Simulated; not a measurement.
The gradient vanishes at this geometry of H2O3Si3.

```xyz
8

Si    -1.0295    -0.0408     0.0881
O     -0.0146    -0.9818    -0.8605
O     -2.0361     0.7373    -0.9376
Si     0.5287     0.4704     1.9304
O      1.5041    -0.8996     1.4143
Si     1.3159    -0.2982    -0.1091
H     -2.7625     1.2241    -0.5402
H      2.4939    -0.2116    -0.9854
```
Charge 0, spin multiplicity 1.

Question: Minimum or saddle, according to PBE0/def2-TZVP, restricted as run?

Answer: Minimum. Modes (cm⁻¹): 110, 160, 229, 298, 346, 380, 388, 437, 555, 599, 751, 780, 797, 851, 911, 949, 2299, 3898.
